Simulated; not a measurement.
`BBC[SiH3]` + H₂S → `[SiH3]CBS` + BH₃ at 500 K and 1 bar (cleavage of the B–B bond).

Isolated molecules relaxed with PBE0-D4/def2-TZVP; ΔE leaves out vibrations. CCSD(T)/CBS is the MP2 limit (def2-TZVPP, def2-QZVPP) plus CCSD(T) − MP2 in def2-TZVPP, frozen cores. This one scheme is used for every species. Each species was taken in one conformer, which may not be the lowest.

```json
{"species": "`BBC[SiH3]`", "CCSD(T)/CBS energy (Eh)": "-381.48606", "H − E (kJ/mol)": "269.1", "S (J/(mol·K))": "411.2"}
{"species": "H₂S", "CCSD(T)/CBS energy (Eh)": "-398.97279", "H − E (kJ/mol)": "57.0", "S (J/(mol·K))": "224.0"}
{"species": "`[SiH3]CBS`", "CCSD(T)/CBS energy (Eh)": "-753.94430", "H − E (kJ/mol)": "242.6", "S (J/(mol·K))": "404.5"}
{"species": "BH₃", "CCSD(T)/CBS energy (Eh)": "-26.55200", "H − E (kJ/mol)": "86.8", "S (J/(mol·K))": "208.8"}
```

H − E and S are ideal-gas, rigid-rotor, harmonic terms from PBE0-D4/def2-TZVP, for one conformer and one mirror image of each species. 1 Eh = 2625.50 kJ/mol, R = 8.31446 J/(mol·K).

Task: By hand: ΔE, ΔH, ΔS and ΔG.

Result: ΔE = (-753.94430) + (-26.55200) − (-381.48606) − (-398.97279) = -0.03745 Eh = -98.3 kJ/mol. Δ(H − E) = 242.6 + 86.8 − 269.1 − 57.0 = 3.3, so ΔH = -95.0 kJ/mol. ΔS = 404.5 + 208.8 − 411.2 − 224.0 = -21.9 J/(mol·K). ΔG = -95.0 − 500 × (-21.9)/1000 = -84.0 kJ/mol.

Task: By hand: the equilibrium constant, and the temperature at which ΔG would vanish if ΔH and ΔS stayed fixed.

Result: log₁₀ K = −ΔG/(RT ln 10) = 8.8. ΔG = 0 at ΔH/ΔS = 4338 K, far beyond where these terms or the molecules hold.

ΔH outweighs TΔS. A doubt of 5 kJ/mol in ΔE shifts log₁₀ K by 0.5 here. Other conformers and mirror images would add mixing entropy, several J/(mol·K) or more a flexible species. Modes under 60 cm⁻¹, often nearly free rotors, make the harmonic entropy too high. These are equilibria of isolated gas molecules and say nothing of rates. Largest T1 diagnostic: 0.013 (customary marks: 0.02 for closed shells, 0.045 for open ones).

Wall times of runs on species here (3 to 12 atoms): PBE0-D4/def2-TZVPP single point (4 runs), 0.25 to 4.9 s each; CCSD(T)/def2-QZVPP single point (2 runs), 4.6 to 8 s each; PBE0-D4/def2-TZVP relaxation (4 runs), 0.6 to 56 s each; MP2/def2-QZVPP single point (2 runs), 34 to 35 s each; PBE0-D4/def2-TZVP vibrational analysis (4 runs), 2.9 s to 3.5 min each; CCSD(T)/def2-TZVPP single point (4 runs), 0.3 s to 9.7 min each. They ran on 2 threads of Arm Neoverse V1 (where recorded). Some hosts were shared with other jobs. The program was a development build.
